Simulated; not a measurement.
BFH$_{6}$SSi$_{2}$. The species carries charge 0 and has multiplicity 1. The bonds changed during the relaxation, so this is another structure than the one it started from.

```xyz
11

B     0.3576   -1.2845   -0.4796
Si   -0.9894    0.1729   -0.9232
Si    0.4572    1.3103    0.4605
F     0.1513    2.4114    1.5788
S     0.7796   -0.6902    1.4036
H    -0.0148   -2.4236   -0.4228
H     1.4210   -1.1228   -1.0249
H    -2.2778    0.0606   -0.1782
H    -1.2416    0.7328   -2.2780
H     1.8178    1.5811   -0.0653
H    -0.4608   -0.7478    1.9290
```

Question: List the harmonic frequencies (cm⁻¹, unscaled) at PBE0-D4/def2-TZVP. (Best estimate.)

Answer: the program gave: 117, 174, 194, 219, 344, 412, 448, 474, 536, 552, 573, 640, 668, 746, 797, 815, 880, 893, 932, 967, 1117, 2191, 2220, 2233, 2512, 2597, 2669.

Question: Is this a minimum?

Answer: Yes, all 27 modes are real.

Question: Give the ideal-gas thermochemistry at 298.15 K and 1 bar (rigid rotor, harmonic oscillator; point group C1, symmetry number 1).

Answer: Zero-point energy 161.0 kJ/mol; H(298) − E = 183.8 kJ/mol; entropy 356.7 J/(mol·K), of which translation 169.0, rotation 116.9, vibration 70.8; G(298) − E = 77.4 kJ/mol.

Question: And at 400, 500, 600, 800 and 1000 K?

Answer: 
```
T (K)  H − E (kJ/mol)  S (J/mol/K)  G − E (kJ/mol)
  400           198.1        398.0            38.9
  500           214.3        434.0            -2.7
  600           232.0        466.2           -47.7
  800           270.7        521.7          -146.7
 1000           312.6        568.4          -255.8
```

Wall-clock times of runs on this molecule (11 atoms): PBE0-D4/def2-TZVP relaxation, 26 s; PBE0-D4/def2-TZVP vibrational analysis, 2.6 min. They ran on 4 threads (processor not recorded). The program was a development build.
